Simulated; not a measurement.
Series CuX(AsH3): binding per atom (eV) at several levels, gas phase, relaxed structures. Binding counts from free atoms in the multiplicity of their measured ground term, without zero-point energy. Singlets are spin-restricted. Names give formal oxidation states. The structures are stationary points that may keep the symmetry of their start. Remarks come from the PBE and PBE0 runs and from stability tests at other levels; not every state was tested.

| species | state | geometry | PBE-D4/def2-SVP | PBE-D4/def2-TZVP | r2SCAN-D4/def2-TZVP | PBE0-D4/def2-SVP | remarks |
| --- | --- | --- | --- | --- | --- | --- | --- |
| Cu(AsH3)H (CuAsH4) | singlet | B3LYP-D4/def2-TZVP | 2.28 | 2.22 | 2.24 | 2.19 | – |
| Cu(AsH3)(SH) (CuAsH4S) | singlet | B3LYP-D4/def2-SVP | 2.58 | 2.53 | 2.54 | 2.49 | – |
| Cu(AsH3)(CN) (CH3AsCuN) | singlet | B3LYP-D4/def2-SVP | 3.48 | 3.41 | 3.30 | 3.31 | – |
| Cu(AsH3)(OH) (CuAsOH4) | singlet | PBE-D4/def2-TZVP | 2.76 | 2.73 | 2.71 | 2.62 | – |
| Cu(AsH3)(NH2) (CuAsNH5) | singlet | PBE0-D4/def2-SVP | 2.75 | 2.71 | 2.67 | 2.63 | – |
| Cu(AsH3)(SiH3) (CuSiAsH6) | singlet | PBE0-D4/def2-SVP | 2.58 | 2.54 | 2.57 | 2.53 | – |
| Cu(AsH3)Me (CH6AsCu) | singlet | B3LYP-D4/def2-SVP | 3.01 | 2.96 | 2.94 | 2.93 | – |
| Cu(AsH3)(vinyl) (C2H6AsCu) | singlet | PBE0-D4/def2-SVP | 3.39 | 3.34 | 3.29 | 3.30 | – |
| Cu(AsH3)(SeMe) (CH6AsCuSe) | singlet | PBE-D4/def2-SVP | 3.04 | 2.99 | 2.97 | 2.96 | – |
| Cu(AsH3)(OMe) (CH6AsCuO) | singlet | r2SCAN-D4/def2-SVP | 3.21 | 3.15 | 3.12 | 3.10 | – |
| Cu(AsH3)(SMe) (CH6AsCuS) | singlet | PBE0-D4/def2-SVP | 3.09 | 3.05 | 3.03 | 3.01 | – |
| Cu(AsH3)(N(SiH3)2) (CuSi2AsNH9) | singlet | r2SCAN-D4/def2-SVP | 2.95 | 2.93 | 2.94 | 2.89 | – |
| Cu(AsH3)Ph (C6H8AsCu) | singlet | r2SCAN-D4/def2-SVP | 4.45 | 4.37 | 4.26 | 4.34 | restricted SCF unstable in HF |

Estimate the column for PBE0-D4/def2-TZVP.

Cu(AsH3)H (CuAsH4) 2.16; Cu(AsH3)(SH) (CuAsH4S) 2.46; Cu(AsH3)(CN) (CH3AsCuN) 3.26; Cu(AsH3)(OH) (CuAsOH4) 2.61; Cu(AsH3)(NH2) (CuAsNH5) 2.61; Cu(AsH3)(SiH3) (CuSiAsH6) 2.50; Cu(AsH3)Me (CH6AsCu) 2.89; Cu(AsH3)(vinyl) (C2H6AsCu) 3.25; Cu(AsH3)(SeMe) (CH6AsCuSe) 2.92; Cu(AsH3)(OMe) (CH6AsCuO) 3.05; Cu(AsH3)(SMe) (CH6AsCuS) 2.98; Cu(AsH3)(N(SiH3)2) (CuSi2AsNH9) 2.88; Cu(AsH3)Ph (C6H8AsCu) 4.27.

Time and hardware: 155 timed runs behind this (inputs of 6 to 16 atoms) needed 0.55 to 45 s of wall time each (median 5.5 s), on 2 to 4 threads of various AMD EPYC, Arm Neoverse and Intel Xeon processors, plus one NVIDIA H100 GPU for 9 of the runs. For example: PBE-D4/def2-SVP single point (13 runs, 6 to 16 atoms), 0.55 to 4.4 s each on 2 to 4 threads; PBE-D4/def2-SVP relaxation (10 atoms), 5.5 s on 4 threads; B3LYP-D4/def2-SVP relaxation (3 runs, 7 to 9 atoms), 7 to 9 s each on 4 threads; r2SCAN-D4/def2-SVP relaxation (3 runs, 10 to 16 atoms), 18 to 26 s each on 2 to 4 threads, plus one NVIDIA H100 GPU for one of the runs. This isn't a like-for-like benchmark. The hosts and some GPUs were shared with other jobs. The program was a development build.
